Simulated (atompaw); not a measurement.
**Plane-wave convergence, PAW (atompaw) potential for Ac**

atompaw 4.2.0.5 input, output lines left out:

```
Ac 89
LDA-PW scalarrelativistic loggrid 2001 logderivrange -8 5 326
7 7 6 4 0 0
7 1 0
6 2 1
0 0 0
c
c
c
c
c
v
v
c
c
c
c
v
v
c
c
v
v
c
3
2.85 2.85 2.40 2.20
n
n
n
y
0.15
y
1.65
n
custom rrkj vanderbiltortho sinc
bessel
2.85
2.85
2.85
2.85
1.20
2.85
2.60
2.60
```

The pseudo-atom Hamiltonian at the reference potential is diagonalised in spherical Bessel functions j_l(qr) that vanish at 20 bohr, with q² up to the cutoff. All-electron valence levels (Ry): 6s -3.0009, 7s -0.3003, 6p -1.4884, 7p -0.0919, 5d -5.8932, 6d -0.1744.

Q: How do the lowest levels (Ry) of each channel move with the cutoff, and are there ghosts?

A:

| cutoff (Ry) | s #1 | s #2 | s #3 | p #1 | p #2 | d #1 | d #2 | d #3 | f #1 | Σ f·Δε (mRy) |
| --- | --- | --- | --- | --- | --- | --- | --- | --- | --- | --- |
| 8 | -3.0006 | -0.2930 | 0.0016 | -1.4851 | -0.0840 | -0.1732 | 0.0477 | 0.1536 | 0.0906 | 57236.5 |
| 21 | -3.0009 | -0.3003 | 0.0003 | -1.4884 | -0.0918 | -2.4527 | -0.1744 | 0.0475 | -0.0078 | 34405.9 |
| 45 | -3.0009 | -0.3003 | 0.0003 | -1.4884 | -0.0919 | -5.5998 | -0.1744 | 0.0474 | -0.0083 | 2933.9 |
| 70 | -3.0009 | -0.3003 | 0.0003 | -1.4884 | -0.0919 | -5.8887 | -0.1744 | 0.0474 | -0.0083 | 45.1 |
| 120 | -3.0009 | -0.3003 | 0.0003 | -1.4884 | -0.0919 | -5.8928 | -0.1744 | 0.0474 | -0.0083 | 4.5 |
| 230 | -3.0009 | -0.3003 | 0.0003 | -1.4884 | -0.0919 | -5.8932 | -0.1744 | 0.0474 | -0.0083 | 0.4 |
| 400 | -3.0009 | -0.3003 | 0.0003 | -1.4884 | -0.0919 | -5.8932 | -0.1744 | 0.0474 | -0.0083 | 0.0 |

Result: no extra level below or beside the all-electron valence levels (s, p, d, f tested); 10 mRy is reached at 110 Ry and 1 mRy at 180 Ry.

Cost: the atompaw run behind this took 8.3 s (wall time) on one thread (processor not recorded).
